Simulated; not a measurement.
Basis-set extrapolation for CH7BSSi (`B[SiH](C)S`) (PBE0-D4/def2-TZVP geometry, frozen core, the Gaussian-basis code of the program). Multiplicity 1, RHF reference.

|  | def2-TZVPP | def2-QZVPP |
| --- | --- | --- |
| HF | -753.145447 | -753.168834 |
| MP2 correlation | -0.579364 | -0.622159 |
| CCSD(T) correlation | -0.667979 | not run |

Energies in hartree. Use E(X) = E(∞) + A·exp(−7.88·√X) for Hartree–Fock and E(X) = E(∞) + B·X^(−2.97) for correlation, with X = 3 and 4, and add CCSD(T) minus MP2 of the smaller set to the MP2 limit.

Problem. What is the CCSD(T) energy at the basis-set limit?

Solution. HF limit: -753.168834 + (-0.023387) × 0.13774 = -753.17206. MP2 limit: -0.622159 + (-0.042795) × 0.74074 = -0.65386. Higher-order term: -0.667979 − (-0.579364) = -0.08861. Total: -753.91453 hartree, 265.4 kJ/mol below CCSD(T)/def2-TZVPP.

Wall-clock times of runs on this molecule (11 atoms): PBE0-D4/def2-TZVPP single point, 8.5 s; CCSD(T)/def2-TZVPP single point, 13 min. They ran on 2 threads of Arm Neoverse N1. The hosts were shared, so the times are rough. The program was a development build.
